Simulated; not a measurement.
Species: Lu3+. Configuration: [Xe] 4f14 (the NIST ground configuration).

Method: scalar-relativistic Kohn-Sham, XLYP, spin-unpolarised, spherical densities, finite nucleus; Fermi nuclear charge, rms radius 5.37 fm; computed with a radial shooting solver on a logarithmic mesh with Libxc functionals.

Energy parts (eV):
| part | energy |
|---|---|
| total | -396245.59 |
| kinetic | 432864.55 |
| electron-nucleus | -974485.99 |
| Hartree | 153572.63 |
| exchange-correlation | -8196.78 |

Orbitals (lengths in bohr, moments of r in powers of bohr; <r^-3> diverges for s and p1/2):
[
 {"orbital": "1s", "occ.": "2", "eigenvalue (eV)": "-63263.29", "<r^-3>": "-", "<r^4>": "7.071e-07", "<1/r>": "82.19"},
 {"orbital": "2s", "occ.": "2", "eigenvalue (eV)": "-10791.67", "<r^-3>": "-", "<r^4>": "0.0001081", "<1/r>": "19.18"},
 {"orbital": "2p", "occ.": "6", "eigenvalue (eV)": "-9499.075", "<r^-3>": "16860", "<r^4>": "0.00008341", "<1/r>": "17.56"},
 {"orbital": "3s", "occ.": "2", "eigenvalue (eV)": "-2465.881", "<r^-3>": "-", "<r^4>": "0.004024", "<1/r>": "7.091"},
 {"orbital": "3p", "occ.": "6", "eigenvalue (eV)": "-2077.860", "<r^-3>": "3699", "<r^4>": "0.004284", "<1/r>": "6.589"},
 {"orbital": "3d", "occ.": "10", "eigenvalue (eV)": "-1611.483", "<r^-3>": "483.7", "<r^4>": "0.003332", "<1/r>": "6.237"},
 {"orbital": "4s", "occ.": "2", "eigenvalue (eV)": "-511.8953", "<r^-3>": "-", "<r^4>": "0.09687", "<1/r>": "3.000"},
 {"orbital": "4p", "occ.": "6", "eigenvalue (eV)": "-384.5584", "<r^-3>": "843.5", "<r^4>": "0.1291", "<1/r>": "2.734"},
 {"orbital": "4d", "occ.": "10", "eigenvalue (eV)": "-218.3537", "<r^-3>": "93.10", "<r^4>": "0.1982", "<1/r>": "2.420"},
 {"orbital": "4f", "occ.": "14", "eigenvalue (eV)": "-36.0729", "<r^-3>": "13.94", "<r^4>": "1.290", "<1/r>": "1.833"},
 {"orbital": "5s", "occ.": "2", "eigenvalue (eV)": "-87.5552", "<r^-3>": "-", "<r^4>": "3.471", "<1/r>": "1.138"},
 {"orbital": "5p", "occ.": "6", "eigenvalue (eV)": "-57.8385", "<r^-3>": "109.2", "<r^4>": "7.078", "<1/r>": "0.9495"},
 {"orbital": "5d", "occ.": "0", "eigenvalue (eV)": "-25.2712", "<r^-3>": "5.415", "<r^4>": "41.24", "<1/r>": "0.6142"},
 {"orbital": "6s", "occ.": "0", "eigenvalue (eV)": "-25.1710", "<r^-3>": "-", "<r^4>": "116.6", "<1/r>": "0.4424"},
 {"orbital": "6p", "occ.": "0", "eigenvalue (eV)": "-18.8205", "<r^-3>": "18.26", "<r^4>": "232.7", "<1/r>": "0.3757"}
]

The highest occupied level is 4f at -36.073 eV. Summed over all electrons, <r^2> = 32.02 bohr^2, which gives a Langevin (diamagnetic) susceptibility term of -25.4 x 10^-6 cm^3/mol.

Time and hardware: the calculation behind this took 0.21 s on one thread (processor not recorded).
